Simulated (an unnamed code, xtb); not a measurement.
## Two structures of CH5GaMgSe

Structure X: a singlet given by its coordinates. Structure Y: a singlet given by its coordinates. Both are isolated molecules in the gas phase, relaxed with r2SCAN-D4/def2-SVP.

X (Å):

```xyz
9

C     0.5932   -1.1290    1.0493
Ga   -1.5402   -0.3819    0.6535
Mg    0.7681   -0.8534   -1.1913
Se   -0.4736    1.4205   -1.0694
H     1.6920   -1.0447    0.8560
H     0.4714   -0.4494    1.9198
H     0.4588   -2.1504    1.4446
H     1.5646   -1.8728   -2.2990
H    -1.5302    1.3018   -2.0838
```

Close contacts (Å): C1–Ga2 2.29, C1–Mg3 2.26, Ga2–Mg3 2.99, Ga2–Se4 2.71, Mg3–Se4 2.59, C1–H5 1.12, C1–H6 1.11, C1–H7 1.10, Mg3–H5 2.25, Mg3–H8 1.70, Se4–H9 1.47.

Y (Å):

```xyz
9

C    -1.1070   -0.1846    1.0089
Ga   -1.1294   -2.9241   -3.4224
Mg   -0.8518   -1.0810   -0.8670
Se    0.1569   -0.4975   -3.2110
H    -1.9070    0.5782    1.0003
H    -1.3735   -0.9114    1.7962
H    -0.1917    0.3338    1.3467
H    -1.2785   -2.7687   -1.5782
H    -1.0308    0.1634   -3.7757
```

Close contacts (Å): C1–Mg3 2.09, Ga2–Mg3 3.16, Ga2–Se4 2.75, Mg3–Se4 2.62, C1–H5 1.11, C1–H6 1.10, C1–H7 1.10, Ga2–H8 1.86, Mg3–H8 1.88, Se4–H9 1.47.

**Question.** Which of the two would you expect CCSD(T)/def2-SVP + ΔMP2/def2-TZVPP electronic energies to favour?

**Answer.** Structure Y; the calculation gives E(Y) − E(X) = −30.8 kJ/mol.

The same difference at several levels:

```tsv
level	geometry	E(Y) − E(X) (kJ/mol)	departure from the last row (kJ/mol)	job, with rough time for the two
r2SCAN-D4/def2-SVP	r2SCAN-D4/def2-SVP	−29.2	+1.6	optimisation, 2 min
HF/def2-SVP	r2SCAN-D4/def2-SVP	−47.6	−16.8	part of the CCSD(T) run
MP2/def2-SVP	r2SCAN-D4/def2-SVP	−35.5	−4.7	part of the CCSD(T) run
CCSD(T)/def2-SVP	r2SCAN-D4/def2-SVP	−37.4	−6.6	single point
CCSD(T)/def2-SVP + ΔMP2/def2-TZVPP	r2SCAN-D4/def2-SVP	−30.8		single point, 59 s
```

None of the levels shown reverses the order. The largest departure from CCSD(T)/def2-SVP + ΔMP2/def2-TZVPP is that of HF/def2-SVP, 16.8 kJ/mol. Levels run at GFN2-xTB geometries aren't shown. The last row adds to CCSD(T) the change of the MP2 difference between the two basis sets, here +6.6 kJ/mol.

With harmonic frequencies from r2SCAN-D4/def2-SVP (ideal gas, rigid rotor, one conformer each, 298.15 K, 1 atm): on the last row, ΔE + ΔZPE = −30.3 kJ/mol. A mode under 50 cm⁻¹ makes harmonic enthalpies and free energies unreliable, so none is given.

The correlated steps freeze 20 core orbitals; the filled d shell of Ga and Se is correlated; the last core shell of Mg is correlated, in a basis made for valence electrons. Run with the unnamed code; the last row on 2 threads of Arm Neoverse V2 on a shared host.
